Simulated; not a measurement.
The multiplicity was assumed; other spin states weren't computed. def2 core potentials replace the inner electrons of Ir. The geometry has D9h symmetry (within 0.05 Å) and had no frequency check at the DFT level, so a distortion to lower symmetry isn't ruled out.

B3LYP has the VWN-RPA correlation part, as in Gaussian. 

**IrB9 wheel (charge 0, multiplicity 1)**

The numbers are results of an electronic-structure code with B3LYP-D3(BJ)/def2-SVPD // PBE-D3(BJ)/def2-SVP, not measurements.

- HOMO: -6.95 eV
- dipole moment: 0.00 D
- LUMO: -3.99 eV
- HOMO–LUMO gap: 2.95 eV
- total energy: -327.7597 Ha

```xyz
10

Ir     0.0000     0.0000     0.0000
B      2.2829    -0.0013     0.0013
B      1.7497     1.4664    -0.0051
B      0.3977     2.2479    -0.0075
B     -1.1403     1.9777    -0.0069
B     -2.1447     0.7820    -0.0049
B     -2.1457    -0.7795    -0.0007
B     -1.1426    -1.9763     0.0056
B      0.3951    -2.2484     0.0100
B      1.7479    -1.4684     0.0082
```
